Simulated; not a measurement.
A structure relaxed at PBE0-D4/def2-TZVP, charge 0, multiplicity 1:

Cartesian coordinates in Å:
```
F 1.770 -0.971 -1.053
C 0.462 -0.808 -0.745
F -0.222 -1.611 -1.593
O 0.250 -1.240 0.550
Si -0.405 0.058 1.421
Si -0.158 1.052 -0.661
H 0.479 0.435 2.550
H -1.752 -0.283 1.942
H -1.341 1.322 -1.513
H 0.917 2.046 -0.898
```

(1) Give its formula and SMILES.

(2) Point group (tolerance 0.08 Å, 0.16 Å for H)?

(3) Summarise the bond lengths by kind.

Answers

(1) CH4F2OSi2, `FC1(F)O[SiH2][SiH2]1`.

(2) Cs.

(3) 2 × C–F 1.353 Å; 1 × C–O 1.381 Å; 1 × C–Si 1.963 Å; 1 × O–Si 1.695 Å; 1 × Si–Si 2.321 Å; 4 × H–Si 1.483 Å.

Program: an electronic-structure code.

Wall-clock time of a run on this molecule (10 atoms): PBE0-D4/def2-TZVP relaxation, 40 s. It ran on 4 threads of Arm Neoverse V1. The host was shared, and the program was a development build.
